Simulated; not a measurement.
Reaction (formal exchange of groups at the Se–C bond): `[AlH2][O]C[SeH]` + `[Cl][GeH2][Cl]` → `[Cl][GeH]([Cl])[SeH]` + `C[O][AlH2]`

Gas-phase electronic energies from the program, PBE0-D4/def2-TZVP geometries. CBS: MP2 limit from def2 TZ/QZ plus the TZ coupled-cluster correction, frozen cores. DFT in def2-TZVPP. For Ge, Se outer-core shells are correlated without core-valence functions, which leaves a few kJ/mol of doubt a bond. Scalar relativity is left out up to krypton. One conformer a species, not always the lowest. Close contacts that the SMILES don't draw, and that count in the energies: Se···Al 2.66 Å in `[AlH2][O]C[SeH]`.

| level | ΔE (kJ/mol) |
| --- | --- |
| revPBE | -69.3 |
| MP2/def2-SVP | -82.4 |
| HF/def2-QZVPP | -96.2 |
| HF/CBS(def2) | -96.1 |

Problem. What does CCSD(T)/CBS give? (An estimate is asked.)

Solution. Computed: -75.4 kJ/mol. The listed levels differ from it by 6.1, -7.0, -20.8, -20.7 kJ/mol.

Largest T1 diagnostic among the species: 0.012.

From BLYP to BHLYP (50 % exact exchange), in def2-TZVPP and without D4, ΔE moves by −6.8 kJ/mol. Leaving LDA and LC-ωPBE aside and taking each functional with its dispersion term where it has one, the values, not all of them listed here, spread over 24.2 kJ/mol, from BHLYP-D4 to revPBE-D4. LDA lies +9.3 kJ/mol from PBE without D4.

CCSD(T)/CBS has its own doubt, a few kJ/mol and more with outer-core shells, so smaller differences from it don't rank the levels.

Wall times of runs on species here (5 to 9 atoms): revPBE-D4/def2-TZVPP single point (4 runs), 0.65 to 2 s each; PBE0-D4/def2-TZVPP single point (4 runs), 0.9 to 3.7 s each; MP2/def2-QZVPP single point (4 runs), 4.7 to 20 s each; PBE0-D4/def2-TZVP vibrational analysis (4 runs), 27 s to 2.1 min each. They ran on 2 to 4 threads of Arm Neoverse V2 or Intel Xeon Platinum 8259CL (where recorded). Some hosts were shared, and the program was a development build.
